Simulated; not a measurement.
C2H7ClO2Si, SMILES `CO[Si](C)(O)Cl` at its PBE0-D4/def2-TZVP geometry, where that method's forces vanish. The species carries charge 0 and has multiplicity 1.

```xyz
13

C     0.5313   -0.9481    1.8973
O    -0.1928   -0.0674    1.0651
Si   -0.0403    0.0346   -0.5464
C    -1.1633    1.3673   -1.1312
O     1.5222    0.3002   -0.9536
Cl   -0.5629   -1.7795   -1.4035
H     0.2648   -1.9893    1.6906
H     0.2773   -0.7194    2.9329
H     1.6098   -0.8232    1.7617
H    -0.8453    2.3269   -0.7168
H    -2.1888    1.1744   -0.8117
H    -1.1435    1.4367   -2.2202
H     1.9316   -0.3134   -1.5642
```

Q: What forces (eV/Å) does PBE-D4/def2-TZVPP give on these atoms? (An estimate is asked.)

A: Computed: 
```
C1   0.116 -0.142  0.140
O2  -0.325  0.316  0.270
Si3 -0.249 -0.014 -0.267
C4  -0.005  0.014  0.023
O5   0.354  0.397  0.137
Cl6 -0.091 -0.279 -0.139
H7  -0.043 -0.235 -0.031
H8  -0.045  0.038  0.232
H9   0.240  0.007 -0.012
H10  0.048  0.190  0.070
H11 -0.195 -0.026  0.055
H12  0.002  0.013 -0.199
H13  0.193 -0.279 -0.279
```

Wall-clock times of runs on this molecule (13 atoms): PBE0-D4/def2-TZVPP single point, 1.8 s; PBE-D4/def2-TZVPP single point, 2 s; PBE0-D4/def2-TZVP relaxation, 97 s. They ran on one NVIDIA H100 GPU, with 2 threads of AMD EPYC 7R13. The hosts and some GPUs were shared, and the program was a development build.
